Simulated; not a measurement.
## Abstraction of Br: C2HBrF2 + C2H2F → C2HF2 + C2H2BrF

Species: C2HBrF2 `F/C=C(\F)Br`, singlet; C2H2F `C=[C]F`, doublet; C2HF2 `F/[C]=C\F`, doublet; C2H2BrF `C=C(F)Br`, singlet. A radical takes Br: the energy is the difference in strength between two C–Br bonds in different surroundings.

Shapes, held fixed at every level: PBE0-D4/def2-TZVP. Programs: an electronic-structure code. Electronic energies: no zero-point or thermal term.

| level | kind | ΔE (kJ/mol) | core time (sum over the molecules) |
| --- | --- | --- | --- |
| HF/def2-TZVPP | Hartree–Fock | +3.5 | – |
| PBE-D4/def2-TZVPP | GGA | +5.1 | 24 s |
| B3LYP-D4/def2-TZVPP | global hybrid | +5.0 | 37 s |
| PBE0-D4/def2-TZVPP | global hybrid | +5.7 | 30 s |
| wB97M-V/def2-TZVPP | range-separated hybrid | +5.5 | 1.7 min |
| wB97X-V/def2-TZVPP | range-separated hybrid | +5.9 | 74 s |
| B2PLYP/def2-TZVPP | double hybrid | +5.4 | 58 s |

B2PLYP/def2-TZVPP gives ΔE = +5.4 kJ/mol; the levels span +3.5 to +5.9. The median of the levels is +5.4. No measured value is set beside it here. Spin contamination: C2H2F (⟨S²⟩ up to 0.93), C2HF2 (⟨S²⟩ up to 0.94). Open shells run unrestricted unless RO is named. Relativity is left out for Br unless named. Correlated rows may include outer-core shells of Br, which these sets cover unevenly. Core time is wall time times threads, on shared x86 and Arm servers, and rough.

Run times: 23 timed runs behind this (inputs of 5 to 6 atoms) took 2.5 s to 4.1 min of wall time each (median 8 s), on 2 threads (processor not recorded), plus one NVIDIA H100 GPU for one of the runs. Some GPUs were shared with other jobs. The program was a development build.
